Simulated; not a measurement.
The gradient vanishes at this geometry of B2H2 (point group D∞h).

```xyz
4

B     -0.7014    -0.0023    -0.2636
B      0.7015     0.0019     0.2636
H     -1.7986    -0.0052    -0.6759
H      1.7986     0.0055     0.6759
```
Charge 0, spin multiplicity 3.

**Question.** A frequency calculation with CAM-B3LYP/def2-TZVP, unrestricted as run follows. What does it show?

**Answer.** Minimum. Modes (cm⁻¹): 610, 610, 624, 624, 1299, 2807, 2849. No other multiplicity that converged ends lower. At this point <S²> = 2.00.
